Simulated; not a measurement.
`C=C[CH2][Al]([F])[F]` + H₂Se → `[F][Al]([F])[SeH]` + propene at 600 K and 1 bar (ligand exchange at the Al–C bond).

Gas-phase electronic energies from the program, PBE0-D4/def2-TZVP geometries. CBS: MP2 limit from def2 TZ/QZ plus the TZ coupled-cluster correction, frozen cores. For Se outer-core shells are correlated without core-valence functions, which leaves a few kJ/mol of doubt a bond. Scalar relativity is left out up to krypton. Each species was taken in one conformer, which may not be the lowest.

```json
{"species": "`C=C[CH2][Al]([F])[F]`", "CCSD(T)/CBS energy (Eh)": "-558.91415", "H − E (kJ/mol)": "262.8", "S (J/(mol·K))": "458.7"}
{"species": "H₂Se", "CCSD(T)/CBS energy (Eh)": "-2401.89790", "H − E (kJ/mol)": "57.0", "S (J/(mol·K))": "244.8"}
{"species": "`[F][Al]([F])[SeH]`", "CCSD(T)/CBS energy (Eh)": "-2843.11067", "H − E (kJ/mol)": "79.5", "S (J/(mol·K))": "389.3"}
{"species": "`C=CC`", "CCSD(T)/CBS energy (Eh)": "-117.74610", "H − E (kJ/mol)": "248.6", "S (J/(mol·K))": "323.1"}
```

H − E and S are ideal-gas, rigid-rotor, harmonic terms from PBE0-D4/def2-TZVP, for one conformer and one mirror image of each species. 1 Eh = 2625.50 kJ/mol, R = 8.31446 J/(mol·K).

By hand: ΔE, ΔH, ΔS and ΔG.

ΔE = (-2843.11067) + (-117.74610) − (-558.91415) − (-2401.89790) = -0.04472 Eh = -117.4 kJ/mol. Δ(H − E) = 79.5 + 248.6 − 262.8 − 57.0 = 8.3, so ΔH = -109.1 kJ/mol. ΔS = 389.3 + 323.1 − 458.7 − 244.8 = 8.9 J/(mol·K). ΔG = -109.1 − 600 × (8.9)/1000 = -114.4 kJ/mol.

By hand: the equilibrium constant, and the temperature at which ΔG would vanish if ΔH and ΔS stayed fixed.

log₁₀ K = −ΔG/(RT ln 10) = 10.0. ΔH and −TΔS have one sign here, so there is no such temperature.

The number of gas molecules stays the same, so ΔS is small and ΔH decides. A doubt of 5 kJ/mol in ΔE shifts log₁₀ K by 0.4 here. Other conformers and mirror images would add mixing entropy, several J/(mol·K) or more a flexible species. These are equilibria of isolated gas molecules and say nothing of rates. Largest T1 diagnostic: 0.012 (customary marks: 0.02 for closed shells, 0.045 for open ones).

ΔS is within the doubt of such terms, so its sign, and with it that verdict, could turn.

Wall-clock times of runs on species here (3 to 11 atoms): PBE0-D4/def2-TZVP relaxation (4 runs), 3.7 to 45 s each; PBE0-D4/def2-TZVP vibrational analysis (4 runs), 4.5 s to 2.7 min each. They ran on 2 to 4 threads of AMD EPYC 7R13 or Arm Neoverse V2 (where recorded). Some hosts were shared with other jobs. The program was a development build.
